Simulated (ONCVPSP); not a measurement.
## What one change does to a pseudopotential (nobelium (No), ONCV)

```
Element                 : No (Z = 102)
Generator               : ONCVPSP 4.0.1
Type                    : optimised norm-conserving Vanderbilt (ONCV)
Functional              : PBEsol
Relativity              : scalar-relativistic
Frozen core             : [Xe] 4f14 5d10
Valence charge          : 24
Reference configuration : 5f14 6s2 6p6 7s1.5 7p0.5
Partial waves           : 6s+7s: rc 1.60 bohr, ncon 3, nbas 7, qcut 6 1/bohr, 2 projectors; 6p+7p: rc 2.10 bohr, ncon 5, nbas 9, qcut 6.6 1/bohr, 3 projectors, debl 0.9 Ha; d scattering state at 0.34 Ha: rc 2.05 bohr, ncon 5, nbas 10, qcut 5 1/bohr, 2 projectors, debl 0.4 Ha; 5f: rc 1.55 bohr, ncon 5, nbas 10, qcut 11.4 1/bohr, 3 projectors, debl 2.8 Ha
Local potential         : polynomial inside 1.20 bohr (lpopt 5, dvloc0 6 Ha)
Core correction         : Teter function, fcfact 5.75, rcfact 1.1
```

In the d channel the program set the typed energies aside and used 0.050, 0.450 Ha.

Change: reference 5f14 6s2 6p6 7s1.5; wave 6p+7p: rc 2.10 bohr, ncon 5, nbas 9, qcut 6.6 1/bohr, 3 projectors, debl 0.9 Ha becomes 6p: rc 2.10 bohr, ncon 5, nbas 9, qcut 6.6 1/bohr, 3 projectors, debl 0.9 Ha. In the p channel the program set the typed energies aside and used -1.068, 0.250, 1.150 Ha. In the d channel the program set the typed energies aside and used 0.050, 0.450 Ha.

Cutoffs: the cutoffs (Ha) at which the residual kinetic energy of the hardest occupied pseudo-wave falls to 1 and 0.1 mHa per electron; they do not see the model core or the augmentation charge, which bear on the density cutoff. Errors are all-electron minus pseudo energies relative to the spin-unpolarised reference configuration.

**Question.** What does the change do?

**Answer.** The potential gets neither clearly harder nor softer (55 Ha and 60 Ha → 55 Ha and 60 Ha); neither file shows a bound ghost.

| quantity | base | changed |
| --- | --- | --- |
| cutoff, loose | 55 Ha | 55 Ha |
| cutoff, tight | 60 Ha | 60 Ha |
| bound ghosts | none | none |
| GHOST(+) flags under 300 eV | s at 68.3 eV, p at 297.2 eV | s at 66.1 eV, p at 289.7 eV |
| largest error over its own tests, meV | -12 | -12 |
| s: phases at 1.63 bohr within 0.05 rad from the reference energy up to (Ha; the scan ends near 5) | 2.2 | 2.1 |
| p: phases at 2.13 bohr within 0.05 rad from the reference energy up to (Ha; the scan ends near 5) | to the end of the scan | to the end of the scan |
| d: phases at 2.08 bohr within 0.05 rad from the reference energy up to (Ha; the scan ends near 5) | 3.6 | 3.5 |
| f: phases at 1.58 bohr within 0.05 rad from the reference energy up to (Ha; the scan ends near 5) | to the end of the scan | to the end of the scan |
| rms error of d²Exc/dni dnj with the model core, mHa | 1.77 | 2.21 |

Cost: of two timed runs behind this, the shorter took 7.8 s of wall time and the longer 8 s, on one thread (processor not recorded).
